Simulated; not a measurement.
Reactions of CH9AlOSi2 (`C[O][AlH][SiH2][SiH3]`).

Program: an electronic-structure code. Geometries: PBE0-D4/def2-TZVP. ΔE: electronic, gas phase. CBS: MP2 limit from def2 TZ/QZ plus the TZ coupled-cluster correction, frozen cores. This one scheme is used for every species. DFT in def2-TZVPP. For Ge outer-core shells are correlated without core-valence functions, which leaves a few kJ/mol of doubt a bond. Scalar relativity is left out up to krypton. One conformer a species, not always the lowest.

```
                                                                    reaction  CCSD(T)/CBS(def2) (kJ/mol)
               `C[O][AlH][SiH2][SiH3]` + GeH₄ → `C[O][AlH][GeH3]` + disilane                         -15
`C[O][AlH][SiH2][SiH3]` + `O[SiH2]O` → `O[SiH2]O[SiH2][SiH3]` + `C[O][AlH2]`                         -78
        `C[O][AlH][SiH2][SiH3]` + `CCF` → `CC(F)[SiH2][SiH3]` + `C[O][AlH2]`                           ?
`C[O][AlH][SiH2][SiH3]` + `O[SiH2]F` → `F[SiH2]O[SiH2][SiH3]` + `C[O][AlH2]`                         -78
          `C[O][AlH][SiH2][SiH3]` + `BOC` → `COB[SiH2][SiH3]` + `C[O][AlH2]`                           ?
            `C[O][AlH][SiH2][SiH3]` + `BS` → `[SiH3][SiH2]BS` + `C[O][AlH2]`                          21
```

Task: Fill in the missing values. (Estimate.)

Result: The calculation gave: `C[O][AlH][SiH2][SiH3]` + `CCF` → `CC(F)[SiH2][SiH3]` + `C[O][AlH2]`: +42.2 kJ/mol; `C[O][AlH][SiH2][SiH3]` + `BOC` → `COB[SiH2][SiH3]` + `C[O][AlH2]`: +32.1 kJ/mol.

Largest T1 diagnostic: 0.016, for `[SiH3][SiH2]BS`.

Wall-clock times of runs on species here (5 to 14 atoms): PBE0-D4/def2-TZVPP single point (15 runs), 0.55 to 4.8 s each; PBE0-D4/def2-TZVP relaxation (15 runs), 2.5 s to 3.4 min each; CCSD(T)/def2-TZVPP single point (15 runs), 1.5 s to 16 min each; PBE0-D4/def2-TZVP vibrational analysis (8 runs), 8 to 38 s each. They ran on 2 to 4 threads of various AMD EPYC, Arm Neoverse and Intel Xeon processors (where recorded). Some hosts were shared with other jobs. The program was a development build.
